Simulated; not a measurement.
Reaction (ligand exchange at the Si–C bond): `N[SiH2]C(N)[SiH3]` + `N=C(F)S` → `N=C(F)S[SiH2]N` + `NC[SiH3]`

Computed with an electronic-structure code on PBE0-D4/def2-TZVP structures; ΔE is electronic, products minus reactants. CBS: MP2 limit from def2 TZ/QZ plus the TZ coupled-cluster correction, frozen cores. Functionals use def2-TZVPP. One conformer a species, not always the lowest.

```json
{"level": "PBE-D4", "ΔE (kJ/mol)": "-67.0", "difference from CCSD(T)/CBS": "2.2"}
{"level": "r2SCAN-D4", "ΔE (kJ/mol)": "-69.7", "difference from CCSD(T)/CBS": "-0.5"}
{"level": "PBE0-D4", "ΔE (kJ/mol)": "-69.4", "difference from CCSD(T)/CBS": "-0.2"}
{"level": "ωB97M-V", "ΔE (kJ/mol)": "-69.3", "difference from CCSD(T)/CBS": "-0.1"}
{"level": "B2PLYP", "ΔE (kJ/mol)": "-72.8", "difference from CCSD(T)/CBS": "-3.6"}
{"level": "PBE", "ΔE (kJ/mol)": "-69.9", "difference from CCSD(T)/CBS": "-0.7"}
{"level": "r2SCAN", "ΔE (kJ/mol)": "-70.6", "difference from CCSD(T)/CBS": "-1.4"}
{"level": "PBE0", "ΔE (kJ/mol)": "-72.0", "difference from CCSD(T)/CBS": "-2.8"}
{"level": "MP2/def2-TZVPP", "ΔE (kJ/mol)": "-70.1", "difference from CCSD(T)/CBS": "-0.9"}
{"level": "SCS-MP2/def2-TZVPP", "ΔE (kJ/mol)": "-70.9", "difference from CCSD(T)/CBS": "-1.7"}
{"level": "CCSD(T)/def2-TZVPP", "ΔE (kJ/mol)": "-67.2", "difference from CCSD(T)/CBS": "2.0"}
{"level": "MP2/def2-QZVPP", "ΔE (kJ/mol)": "-71.1", "difference from CCSD(T)/CBS": "-1.9"}
{"level": "SCS-MP2/def2-QZVPP", "ΔE (kJ/mol)": "-72.0", "difference from CCSD(T)/CBS": "-2.8"}
{"level": "HF/CBS(def2)", "ΔE (kJ/mol)": "-78.8", "difference from CCSD(T)/CBS": "-9.6"}
{"level": "MP2/CBS(def2)", "ΔE (kJ/mol)": "-72.1", "difference from CCSD(T)/CBS": "-2.9"}
{"level": "CCSD/CBS(def2)", "ΔE (kJ/mol)": "-70.4", "difference from CCSD(T)/CBS": "-1.2"}
{"level": "CCSD(T)/CBS", "ΔE (kJ/mol)": "-69.2", "difference from CCSD(T)/CBS": "0"}
```

Largest T1 diagnostic among the species: 0.014.

In def2-TZVPP, CCSD(T) changes the Hartree–Fock value by +12.1 kJ/mol (the triples alone add +1.2 kJ/mol) and MP2 changes it by +9.2 kJ/mol. The D4 term adds +4.4 kJ/mol with B3LYP and +2.6 kJ/mol with PBE0; it sums over pairs of atoms, weighted by their polarisabilities, and B3LYP, whose exchange is more repulsive, gets the larger term.

B3LYP here is the variant with VWN-RPA as its local correlation; programs differ in this.

CCSD(T)/CBS has its own doubt, a few kJ/mol and more with outer-core shells, so smaller differences from it don't rank the levels.

Wall times of runs on species here (6 to 15 atoms): PBE-D4/def2-TZVPP single point (4 runs), 1.2 to 6.5 s each on 2 to 4 threads, plus one NVIDIA H100 GPU for one of the runs; B97M-V/def2-TZVPP single point (3 runs), 2.9 to 12 s each on 2 to 4 threads; MP2/def2-QZVPP single point (4 runs), 7 to 46 s each on 2 to 4 threads, plus one NVIDIA H100 GPU for one of the runs; PBE0-D4/def2-TZVP vibrational analysis (3 runs), 33 s to 6.3 min each on 2 to 4 threads. They ran on various AMD EPYC and Arm Neoverse processors (where recorded). Some hosts and some GPUs were shared, and the program was a development build.
